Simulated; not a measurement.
Start from `FC(F)(F)B(Cl)Cl` and change one atom or group to get `FC(F)(F)CI`.

PBE0-D4/def2-TZVP geometries, multiplicity 1.

Elements past krypton have def2 core potentials.

| property | `FC(F)(F)B(Cl)Cl` |
| --- | --- |
| HOMO–LUMO gap (PBE/def2-TZVPP) / eV | 4.85 |
| HOMO energy (ωB97M-V/def2-TZVPP) / eV | -12.01 |
| HOMO energy (PBE0/def2-TZVPP) / eV | -9.73 |
| LUMO energy (PBE/def2-TZVPP) / eV | -3.32 |
| size of the dipole moment (B3LYP/def2-TZVPP) / D | 1.58 |
| HOMO energy (B3LYP/def2-TZVPP) / eV | -9.50 |

Task: What does the change do to each property? (Best estimate.)

Result: Computed: 
```
                                        property  `FC(F)(F)CI`  shift
             HOMO–LUMO gap (PBE/def2-TZVPP) / eV          4.36  -0.49
           HOMO energy (ωB97M-V/def2-TZVPP) / eV         -9.98   2.03
              HOMO energy (PBE0/def2-TZVPP) / eV         -7.79   1.94
               LUMO energy (PBE/def2-TZVPP) / eV         -2.23   1.09
size of the dipole moment (B3LYP/def2-TZVPP) / D          1.78   0.20
             HOMO energy (B3LYP/def2-TZVPP) / eV         -7.55   1.95
```

With PBE0 the HOMO rises by 1.94 eV and the LUMO rises by 1.10 eV, so the gap narrows by about 0.84 eV. PBE moves the HOMO by 1.57 eV and ωB97M-V by 2.03 eV. Dipoles are sizes alone; their direction can turn.

B3LYP here is the variant with VWN-RPA as its local correlation; programs differ in this.

Spin–orbit coupling is left out; it splits and shifts lone-pair levels of the heavy atoms by tenths of an eV.

Positive LUMOs are unbound, so they and the gaps depend on the basis.

Wall-clock times of runs on species here (7 to 8 atoms): PBE0-D4/def2-TZVPP single point (2 runs), 2.8 to 3.7 s each; B97M-V/def2-TZVPP single point (2 runs), 9 to 10 s each; wB97M-V/def2-TZVPP single point (2 runs), 10 to 13 s each; PBE0-D4/def2-TZVP relaxation (2 runs), 21 to 32 s each; PBE0-D4/def2-TZVP vibrational analysis (2 runs), 2.1 to 2.5 min each. They ran on 4 threads of Arm Neoverse V1 or Arm Neoverse V2. The hosts were shared, and the program was a development build.
